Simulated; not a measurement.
Values are calculated unless marked as measured or tabulated.
Polarisability of the seaborgium ion Sg+, [Rn] 5f14 6d3 7s2, at imaginary frequency. Code: a radial shooting solver on a logarithmic mesh with Libxc functionals. Model: non-relativistic Kohn-Sham, LDA (Slater exchange, Perdew-Wang correlation), spin-polarised, spherical densities, point nucleus; open shells are filled with parallel spins first (spin-orbit coupling, left out, can overturn this in heavy ions); relativity is left out, which matters for an element this heavy. Response by self-consistent Sternheimer equations with the Hartree and adiabatic LDA kernel.

w (hartree),alpha1(iw) (bohr^3)
0.00266,65.68
0.0143,65.34
0.0360,63.50
0.0697,58.33
0.118,48.82
0.186,36.79
0.280,25.63
0.413,17.20
0.605,11.38
0.892,7.403
1.35,4.615
2.12,2.650
3.59,1.336
6.94,0.5309
17.5,0.1237

Static values: alpha1 = 65.69 bohr^3 (9.735 angstrom^3; uncoupled 135.8). C6 = 750.2, triple-dipole C9 = 33820 atomic units. One-pole (London) frequency 4 C6 / (3 alpha1^2) = 0.232 hartree, against 0.394 for minus the highest occupied eigenvalue. The dipole shielding factor is 0.990, as the force sum rule N/Z = 0.991 demands.

Cost: the calculation behind this took 2.8 s on one thread (processor not recorded).
